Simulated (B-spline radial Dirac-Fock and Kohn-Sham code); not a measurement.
**How the binding energies of Zn⁺ add up**

System: the Zn⁺ ion in the configuration [Ar] 3d10 4s1, inside a Watson sphere of charge -1 and radius 2.4 Å (a model of the Madelung potential; inside it an electron's potential energy is raised by 6.0 eV); nuclear rms radius 3.9283 fm (A = 64).

Calculated with a B-spline atomic structure program, using Dirac-Fock (average of configuration) total-energy differences with a finite nucleus, the Breit interaction including its frequency dependence, and self-energy and vacuum-polarisation corrections. The model has no electron correlation. Energies are counted from the vacuum level. Subshells whose hole state is unreliable or did not converge are left out.

All terms are in eV, carry their sign (relaxation lowers the binding energy) and add up to the binding energy; ⟨r⟩ is the mean radius of the orbital in the initial state.

| subshell | −ε (Koopmans) | relaxation | Breit | self-energy | vacuum polarisation | binding energy | ⟨r⟩ (bohr) |
| --- | --- | --- | --- | --- | --- | --- | --- |
| K (1s) | 9738.3 | -48.92 | -12.26 | -6.45 | 0.60 | 9671.3 | 0.050 |
| L1 (2s) | 1237.3 | -24.99 | -0.86 | -0.67 | 0.06 | 1210.8 | 0.225 |
| L2 (2p1/2) | 1084.8 | -26.90 | -1.51 | 0.08 | 0.00 | 1056.4 | 0.196 |
| L3 (2p3/2) | 1060.6 | -26.58 | -0.98 | 0.02 | 0.00 | 1033.0 | 0.199 |
| M2 (3p1/2) | 111.2 | -6.38 | -0.15 | 0.01 | 0.00 | 104.6 | 0.708 |
| M3 (3p3/2) | 107.9 | -6.18 | -0.08 | 0.00 | 0.00 | 101.6 | 0.718 |
| M4 (3d3/2) | 24.46 | -5.07 | -0.01 | 0.01 | 0.00 | 19.39 | 0.869 |
| M5 (3d5/2) | 24.02 | -4.99 | 0.02 | 0.00 | 0.00 | 19.05 | 0.876 |
| N1 (4s) | 10.97 | -0.10 | -0.01 | -0.01 | 0.00 | 10.86 | 2.547 |

For the deepest level, K (1s), the Breit terms make up -0.127 % of the binding energy, QED -0.061 % and orbital relaxation -0.506 %.

Spin-orbit splittings: 2p 23.38 eV, 3p 3.02 eV, 3d 0.33 eV.
